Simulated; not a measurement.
Reactions of `CB1CS1`.

Calculated with an electronic-structure code (gas phase, PBE0-D4/def2-TZVP geometries, no zero-point term in ΔE). CCSD(T)/CBS adds triple-zeta CCSD(T) − MP2 to the extrapolated MP2 energy (def2 sets, frozen cores). This one scheme is used for every species. DFT in def2-TZVPP. For Ga, Se outer-core shells are correlated without core-valence functions, which leaves a few kJ/mol of doubt a bond. Scalar relativity is left out up to krypton. One conformer a species, not always the lowest.

```csv
reaction,CCSD(T)/CBS(def2) (kcal/mol)
`CB1CS1` + `NC=[Se]` → `CNC=[Se]` + `B1CS1`,?
`CB1CS1` + `[CH3][GaH2]` → `[CH3][GaH][B]1CS1` + CH₄,-3.4
`CB1CS1` + `BC(=C)S` → `BC(=C)SC` + `B1CS1`,14.3
`CB1CS1` + NH₃ → `NB1CS1` + CH₄,-23.4
```

(1) Fill in the missing values. (Best estimate.)

Largest T1 diagnostic: 0.017, for `NC=[Se]`.

## Answers

(1) The program gave: `CB1CS1` + `NC=[Se]` → `CNC=[Se]` + `B1CS1`: +15.7 kcal/mol.

Wall times of runs on species here: PBE0-D4/def2-TZVP vibrational analysis (9 runs), 1.7 s to 1.9 min each. They ran on 2 to 4 threads of various AMD EPYC, Arm Neoverse and Intel Xeon processors (where recorded). Some shared hosts; development build.
